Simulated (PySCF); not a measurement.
Ga(F)3(NH3) (F3GaH3N), SMILES N.[F][Ga]([F])[F] (of its parts, which are bonded in the computed structure), neutral, multiplicity 1. Atoms are numbered in the order given.

```xyz
8

Ga     0.0000     0.0000     0.1972
F      1.4974     0.8645     0.5004
F      0.0000    -1.7291     0.5004
F     -1.4974     0.8645     0.5004
N      0.0000     0.0000    -1.8557
H     -0.8302     0.4793    -2.2119
H      0.0000    -0.9586    -2.2119
H      0.8302     0.4793    -2.2119
```

Geometry: r2SCAN-D4/def2-SVP. The structure was generated by enumeration; whether it is a known compound was not checked.

The numbers are results of r2SCAN/def2-TZVP (PySCF), not measurements.

Symmetry labels are those of the subgroup Cs that the program uses (full group C3v).

Computed valence orbital energies around the gap with their symmetry:
```csv
orbital,symmetry,energy (eV)
HOMO−7,A",-10.16
HOMO−6,A',-10.16
HOMO−5,A",-8.95
HOMO−4,A',-8.95
HOMO−3,A',-8.92
HOMO−2,A',-8.88
HOMO−1,A",-8.88
HOMO,A",-8.75
LUMO,A',-1.03
LUMO+1,A',0.21
LUMO+2,A",1.66
LUMO+3,A',1.66
```
